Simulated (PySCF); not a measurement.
**One change at a time: excitation energies**

Computed, not measured: PySCF 2.14.0, density-fitted response routines, TDDFT CAM-B3LYP/def2-SVPD, vertical, gas phase, core orbitals frozen in the response. Geometries: GFN2-xTB; one conformer of each isolated species. Triplets are in the Tamm–Dancoff approximation.

Parent: `CNC[Si@H](N)C#N`, with lowest singlet excitation energy 5.80 eV, HOMO–LUMO gap 8.63 eV, lowest triplet energy 5.60 eV, mean static polarisability 81.2 au, LUMO energy 0.43 eV. Its spectrum: 5.80 eV (f 0.001); 6.17 eV (f 0.006); 6.44 eV (f 0.019); 6.86 eV (f 0.003); 7.10 eV (f 0.017).

Shifts from the parent:

| change | SMILES | Δ S1 (eV) | Δ gap (eV) | Δ T1 (eV) | Δ α (au) | Δ LUMO (eV) |
| --- | --- | --- | --- | --- | --- | --- |
| C replaced by Si | N#C[Si@@H](N)CN[SiH3] | -0.12 | +0.23 | -0.18 | +13.4 | +0.04 |
| ring closed by a new Si-C bond | N#C[Si]1(N)CNC1 | -0.30 | -0.19 | -0.17 | -4.4 | -0.07 |
| terminal N group replaced by H | CNC[SiH2]C#N | +0.07 | +0.34 | +0.03 | -6.1 | +0.12 |
| CH2 replaced by C=O | CNC(=O)[Si@@H](N)C#N | -0.80 | +0.28 | -1.17 | +2.1 | -0.36 |

Predict the same shifts for this change: C replaced by Si (`CN[SiH2][Si@H](N)C#N`).

Δ lowest singlet excitation energy -0.54 eV, Δ HOMO–LUMO gap -0.36 eV, Δ lowest triplet energy -0.57 eV, Δ mean static polarisability +15.0 au, Δ LUMO energy -0.59 eV. Spectrum: 235 nm (f 0.002); 216 nm (f 0.013); 195 nm (f 0.018); 190 nm (f 0.006); 182 nm (f 0.033). S1 falls most with CH2 replaced by C=O (-0.80 eV), and it rises most with terminal N group replaced by H (+0.07 eV). S1 is simply the lowest singlet of each species and needn't be the same kind of state throughout. Over these 5 changes the shifts of S1 and of the HOMO–LUMO gap correlate with r = 0.28.

Timing: 6 timed runs behind this (TDDFT CAM-B3LYP/def2-SVPD; inputs of 14 to 16 atoms) took 61 s to 2 min of wall time each (median 96 s), on one thread of Arm Neoverse N1. The hosts were shared with other jobs, which can slow a run.
